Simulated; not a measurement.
Ir2+, configuration [Xe] 4f14 5d7. All-electron calculation, Dirac Kohn-Sham, LDA (Slater exchange, Perdew-Wang correlation), spin-unpolarised, spherical densities, point nucleus; open shells fill j = l - 1/2 first. Program: a radial shooting solver on a logarithmic mesh with Libxc functionals.

Unscreened Slater integrals over Kohn-Sham orbitals (hartree). Large and small components are both included.

integral,value
"F0(5d5/2,5d5/2)",0.54800
"F2(5d5/2,5d5/2)",0.28211
"F4(5d5/2,5d5/2)",0.18565
"F0(5d5/2,5d3/2)",0.55727
"F2(5d5/2,5d3/2)",0.28676
"G2(5d5/2,5d3/2)",0.28642
"G4(5d5/2,5d3/2)",0.18860
"F0(5d5/2,5p3/2)",0.63121
"F2(5d5/2,5p3/2)",0.30775
"G1(5d5/2,5p3/2)",0.36897
"G3(5d5/2,5p3/2)",0.22721
"F0(5d5/2,4f7/2)",0.71455
"F2(5d5/2,4f7/2)",0.16004
"F4(5d5/2,4f7/2)",0.073691
"G1(5d5/2,4f7/2)",0.053515
"G3(5d5/2,4f7/2)",0.049370
"G5(5d5/2,4f7/2)",0.039206
"F0(5d3/2,5d3/2)",0.56708
"F2(5d3/2,5d3/2)",0.29217
"F0(5d3/2,5p3/2)",0.64604
"F2(5d3/2,5p3/2)",0.32005
"G1(5d3/2,5p3/2)",0.39049
"G3(5d3/2,5p3/2)",0.24051
"F0(5d3/2,4f7/2)",0.73698
"F2(5d3/2,4f7/2)",0.17111
"G3(5d3/2,4f7/2)",0.054129
"G5(5d3/2,4f7/2)",0.042849
"F0(5p3/2,5p3/2)",0.77343
"F2(5p3/2,5p3/2)",0.41583
"F0(5p3/2,4f7/2)",0.95538
"F2(5p3/2,4f7/2)",0.29323
"G2(5p3/2,4f7/2)",0.11423
"G4(5p3/2,4f7/2)",0.095661
"F0(4f7/2,4f7/2)",1.7013
"F2(4f7/2,4f7/2)",0.83655
"F4(4f7/2,4f7/2)",0.53080
"F6(4f7/2,4f7/2)",0.38362

Timing: the calculation behind this took 0.18 s of wall time on one thread (processor not recorded).
